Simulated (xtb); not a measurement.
C2H6BF3O, triplet, at the geometry of the source list (a higher spin typed on purpose: for a closed-shell molecule this is an excited state); GFN2-xTB run with xtb 6.7.1.

The xtb input:
```
$ xtb mol.xyz --gfn 2 --uhf 2 --json

# file mol.xyz
13

B     -0.84490000    -0.56930000     1.19510000
F     -0.12640000     0.22900000     2.01150000
F     -0.59430000    -1.87640000     1.32960000
F     -2.13210000    -0.22540000     1.07980000
C      1.11390000    -0.68050000    -0.54940000
O     -0.21590000    -0.20410000    -0.36920000
C     -0.34680000     1.18180000    -0.66980000
H      1.80810000    -0.16810000     0.12210000
H      1.10740000    -1.74470000    -0.32300000
H      1.40880000    -0.52090000    -1.58830000
H     -0.10490000     1.34040000    -1.72240000
H      0.31000000     1.78400000    -0.03640000
H     -1.38290000     1.45430000    -0.47960000
```

What the program printed (banner, timings and long lists left out):

```
   ID    Z sym.   atoms
    1    5 B      1
    2    9 F      2-4
    3    6 C      5, 7
    4    8 O      6
    5    1 H      8-13

           -------------------------------------------------
          |                Calculation Setup                |
           -------------------------------------------------

           -------------------------------------------------
          |                 G F N 2 - x T B                 |
           -------------------------------------------------

          ...................................................
          :                      SETUP                      :
          :.................................................:
          :  # basis functions                  34          :
          :  # atomic orbitals                  34          :
          :  # shells                           20          :
          :  # electrons                        44          :
          :  max. iterations                   250          :
          :  Hamiltonian                  GFN2-xTB          :
          :  restarted?                      false          :
          :  GBSA solvation                  false          :
          :  PC potential                    false          :
          :  electronic temp.          300.0000000     K    :
          :  accuracy                    1.0000000          :
          :  -> integral cutoff          0.2500000E+02      :
          :  -> integral neglect         0.1000000E-07      :
          :  -> SCF convergence          0.1000000E-05 Eh   :
          :  -> wf. convergence          0.1000000E-03 e    :
          :  Broyden damping             0.4000000          :
          :  net charge                          0          :
          :  unpaired electrons                  2          :
          ...................................................

 iter      E             dE          RMSdq      gap      omega  full diag
   1    -26.6097204 -0.266097E+02  0.608E+00    3.00       0.0  T
   2    -26.7374126 -0.127692E+00  0.400E+00    2.66       1.0  T
   3    -26.6771100  0.603026E-01  0.208E+00    2.96       1.0  T
   4    -26.6886838 -0.115738E-01  0.201E+00    2.91       1.0  T
   5    -26.7379258 -0.492419E-01  0.102E+00    2.74       1.0  T
   6    -26.7449455 -0.701973E-02  0.777E-01    2.74       1.0  T
   7    -26.7509765 -0.603103E-02  0.468E-01    2.75       1.0  T
   8    -26.7534734 -0.249686E-02  0.169E-01    2.75       1.0  T
   9    -26.7539038 -0.430462E-03  0.448E-02    2.77       1.0  T
  10    -26.7539035  0.383127E-06  0.318E-02    2.77       1.0  T
  11    -26.7538970  0.647277E-05  0.280E-02    2.76       1.0  T
  12    -26.7539088 -0.117892E-04  0.980E-03    2.76       2.8  T
  13    -26.7539104 -0.167139E-05  0.309E-03    2.76       9.0  T
  14    -26.7539106 -0.171289E-06  0.581E-04    2.77      47.7  T
  15    -26.7539106  0.182027E-07  0.122E-03    2.77      22.7  T
  16    -26.7539106 -0.214446E-07  0.764E-05    2.77     362.9  T

   *** convergence criteria satisfied after 16 iterations ***

 transition dipole moment (au) for excitation:          22          23
     X       Y       Z
   0.2795   0.1917  -0.2819  total (au/Debye):    0.441   1.120
 dE (eV)             :   10.740
 oscillator strength :  0.72302E-01

         :::::::::::::::::::::::::::::::::::::::::::::::::::::
         ::                     SUMMARY                     ::
         :::::::::::::::::::::::::::::::::::::::::::::::::::::
         :: total energy             -26.601856895114 Eh    ::
         :: gradient norm              0.286715309850 Eh/a0 ::
         :: HOMO-LUMO gap              2.765145837609 eV    ::
         ::.................................................::
         :: SCC energy               -26.753901097256 Eh    ::
         :: -> isotropic ES            0.096046499758 Eh    ::
         :: -> anisotropic ES         -0.005614299416 Eh    ::
         :: -> anisotropic XC         -0.002314350407 Eh    ::
         :: -> dispersion             -0.006285709910 Eh    ::
         :: repulsion energy           0.152044202143 Eh    ::
         :: add. restraining           0.000000000000 Eh    ::
         :: total charge               0.000000000202 e     ::
         :::::::::::::::::::::::::::::::::::::::::::::::::::::

           -------------------------------------------------
          |                Property Printout                |
           -------------------------------------------------

    * Orbital Energies and Occupations

         #    Occupation            Energy/Eh            Energy/eV
      -------------------------------------------------------------
         1        2.0000           -0.7936984             -21.5976
       ...           ...                  ...                  ...
        11        2.0000           -0.5210890             -14.1796
        12        2.0000           -0.5200178             -14.1504
        13        2.0000           -0.5141339             -13.9903
        14        2.0000           -0.5127292             -13.9521
        15        2.0000           -0.5010674             -13.6347
        16        2.0000           -0.4884288             -13.2908
        17        2.0000           -0.4801928             -13.0667
        18        2.0000           -0.4778984             -13.0043
        19        1.9997           -0.4725952             -12.8600
        20        1.9975           -0.4707166             -12.8089
        21        1.9931           -0.4697342             -12.7821
        22        1.0097           -0.4606179             -12.5341
        23        1.0000           -0.0659306              -1.7941 (HOMO)
        24                          0.0356866               0.9711 (LUMO)
        25                          0.0605808               1.6485
        26                          0.0948931               2.5822
        27                          0.1370492               3.7293
        28                          0.1695811               4.6145
        29                          0.1781532               4.8478
        30                          0.1794867               4.8841
        31                          0.2201815               5.9914
        32                          0.4057463              11.0409
        33                          0.4560637              12.4101
        34                          0.4953661              13.4796
      -------------------------------------------------------------
                  HL-Gap            0.1016172 Eh            2.7651 eV
             Fermi-level           -0.2400673 Eh           -6.5326 eV

     #   Z          covCN         q      C6AA      α(0)
     1   5 B        2.790     0.576    13.790     6.208
     2   9 F        0.722    -0.326    12.633     4.197
     3   9 F        0.722    -0.315    12.501     4.175
     4   9 F        0.722    -0.316    12.510     4.177
     5   6 C        3.647    -0.050    21.828     6.713
     6   8 O        2.320    -0.148    16.498     5.486
     7   6 C        3.647    -0.050    21.812     6.711
     8   1 H        0.924     0.118     1.627     1.995
     9   1 H        0.925     0.094     1.841     2.122
    10   1 H        0.924     0.101     1.773     2.082
    11   1 H        0.924     0.104     1.747     2.067
    12   1 H        0.924     0.117     1.641     2.003
    13   1 H        0.925     0.094     1.843     2.123

 Mol. C6AA /au·bohr⁶  :       1252.273424
 Mol. C8AA /au·bohr⁸  :      26305.515649
 Mol. α(0) /au        :         50.058610

Wiberg/Mayer (AO) data.
largest (>0.10) Wiberg bond orders for each atom

 ---------------------------------------------------------------------------
     #   Z sym  total        # sym  WBO       # sym  WBO       # sym  WBO
 ---------------------------------------------------------------------------
     1   5 B    3.237 --     4 F    0.867     3 F    0.867     2 F    0.836
                             6 O    0.425     5 C    0.115     7 C    0.114
     2   9 F    1.041 --     1 B    0.836
     3   9 F    1.075 --     1 B    0.867
     4   9 F    1.071 --     1 B    0.867
     5   6 C    3.929 --     9 H    0.976    10 H    0.907     8 H    0.883
                             6 O    0.867     1 B    0.115
     6   8 O    2.410 --     7 C    0.868     5 C    0.867     1 B    0.425
     7   6 C    3.929 --    13 H    0.977    11 H    0.901    12 H    0.889
                             6 O    0.868     1 B    0.114
     8   1 H    0.979 --     5 C    0.883
     9   1 H    0.991 --     5 C    0.976
    10   1 H    0.985 --     5 C    0.907
    11   1 H    0.984 --     7 C    0.901
    12   1 H    0.980 --     7 C    0.889
    13   1 H    0.991 --     7 C    0.977
 ---------------------------------------------------------------------------

Topologies differ in total number of bonds
Writing topology from bond orders to xtbtopo.mol

molecular dipole:
                 x           y           z       tot (Debye)
 q only:        1.443       0.968      -1.922
   full:        1.500       1.009      -1.930       6.722
molecular quadrupole (traceless):
                xx          xy          yy          xz          yz          zz
 q only:        0.393      -3.185       2.217       1.766       0.804      -2.610
  q+dip:       -0.371      -1.917       0.837       1.772       1.140      -0.466
   full:       -0.369      -2.473       1.073       1.474       0.847      -0.705

           -------------------------------------------------
          | TOTAL ENERGY              -26.601856895114 Eh   |
          | GRADIENT NORM               0.286715309850 Eh/α |
          | HOMO-LUMO GAP               2.765145837609 eV   |
           -------------------------------------------------

normal termination of xtb
```
